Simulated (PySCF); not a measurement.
Choosing a molecule for a target property.

Each SMILES stands for a single optimised conformer of the isolated species, non-relativistic unless stated; the electronic structure was computed with PySCF and density fitting.

The conformers computed, where there is a choice (atom-mapped SMILES and torsion angles):
- `[CH3:1][O:2][S:3](=[O:4])[O:5][CH3:6]`: C1–O2–S3–O4 -15°, O2–S3–O5–C6 -96°
- `[CH3:1][C:2]#[C:3][CH2:4][N:5]([CH3:6])[CH3:7]`: C3–C4–N5–C6 -63°
- `[CH3:1][CH2:2][NH:3][C:4](=[O:5])[SiH2:6][NH:7][CH3:8]`: C1–C2–N3–C4 112°, C2–N3–C4–O5 4°, N3–C4–Si6–N7 35°, C4–Si6–N7–C8 56°
- `[CH3:1][CH2:2][N:3]([CH2:4][CH3:5])/[P:6]=[CH:7]\[F:8]`: C1–C2–N3–C4 80°, C2–N3–C4–C5 95°, C2–N3–P6–C7 180°
- `[CH:1]#[C:2][c:3]1[cH:4][cH:5][cH:6][cH:7][c:8]1[S:9][SiH3:10]`: C7–C8–S9–Si10 -98°
- `[CH3:1][O:2][C:3](=[O:4])[c:5]1[cH:6][cH:7][o:8][c:9](=[O:10])[cH:11]1`: C1–O2–C3–O4 0°, O2–C3–C5–C6 -179°

Question: Wanted: dipole moment below 1.5 D (PBE0/pcSseg-1) and HOMO–LUMO gap above 6 eV (PBE0/pcSseg-1), at GFN2-xTB geometries. Which candidate meets both?
A. `CCNC(=O)[SiH2]NC`
B. `CCN(CC)/P=C\F`
C. `COS(=O)OC`
D. `CC#CCN(C)C`

Answer: D. Computed values:
```
         species  dipole moment  HOMO–LUMO gap
      CC#CCN(C)C         1.15 D        7.47 eV
       COS(=O)OC         1.82 D        8.75 eV
   CCN(CC)/P=C\F         1.97 D        5.20 eV
CCNC(=O)[SiH2]NC         4.24 D        6.56 eV
```

Question: Wanted: HOMO energy between -6.8 eV and -6 eV (PBE0/pcSseg-1) and smallest rotational constant below 0.8 GHz (GFN2-xTB), at GFN2-xTB geometries. Which candidate meets both?
A. `COS(=O)OC`
B. `[SiH3]c1cpcc2ccccc12`
C. `CCN(CC)/P=C\F`
D. `CN(C)CC#CC`
E. `C#Cc1ccccc1S[SiH3]`
F. `COC(=O)c1ccoc(=O)c1`

Answer: B. Computed values:
```csv
species,HOMO energy,smallest rotational constant
COS(=O)OC,-8.24 eV,2.143 GHz
COC(=O)c1ccoc(=O)c1,-7.27 eV,0.543 GHz
C#Cc1ccccc1S[SiH3],-6.95 eV,0.622 GHz
[SiH3]c1cpcc2ccccc12,-6.66 eV,0.477 GHz
CN(C)CC#CC,-6.21 eV,1.325 GHz
CCN(CC)/P=C\F,-5.82 eV,0.922 GHz
```

Cost: 7 timed runs behind this (PBE0/pcSseg-1 NMR shielding; inputs of 12 to 20 atoms) took 11 s to 2.5 min of wall time each (median 72 s), on one thread of Arm Neoverse V2 or Intel Xeon at 2.5 GHz (where recorded). Some hosts were shared, so the times are rough.
